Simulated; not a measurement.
Reaction (redistribution): `NB(O)CF` + `F[SiH2]NC[SiH3]` → `NB(O)[SiH2]F` + `FCNC[SiH3]`

Calculated with an electronic-structure code (gas phase, PBE0-D4/def2-TZVP geometries, no zero-point term in ΔE). CCSD(T)/CBS adds triple-zeta CCSD(T) − MP2 to the extrapolated MP2 energy (def2 sets, frozen cores). DFT in def2-TZVPP. One conformer a species, not always the lowest.

```csv
species,ωB97X-V energy (Eh)
`NB(O)CF`,-295.91712
`F[SiH2]NC[SiH3]`,-776.52695
`NB(O)[SiH2]F`,-547.31729
`FCNC[SiH3]`,-525.08850
```

(1) Work out ΔE.

Largest T1 diagnostic among the species: 0.013.

## Answers

(1) ΔE = (-547.31729) + (-525.08850) − (-295.91712) − (-776.52695) = 0.03828 Eh = +100.5 kJ/mol. CCSD(T)/CBS gives +108.4 kJ/mol.

From PBE to PBE0 (25 % exact exchange), in def2-TZVPP and without D4, ΔE moves by +9.0 kJ/mol. The D4 term adds +5.1 kJ/mol with B3LYP and +2.7 kJ/mol with PBE0; it sums over pairs of atoms, weighted by their polarisabilities, and B3LYP, whose exchange is more repulsive, gets the larger term.

B3LYP here is the variant with VWN-RPA as its local correlation; programs differ in this.

Wall times of runs on species here (10 to 13 atoms): PBE0-D4/def2-TZVPP single point (4 runs), 2.2 to 2.8 s each; PBE0-D4/def2-TZVP vibrational analysis, 6.8 min. They ran on 4 threads of various AMD EPYC, Arm Neoverse and Intel Xeon processors (where recorded). Some hosts were shared, and the program was a development build.
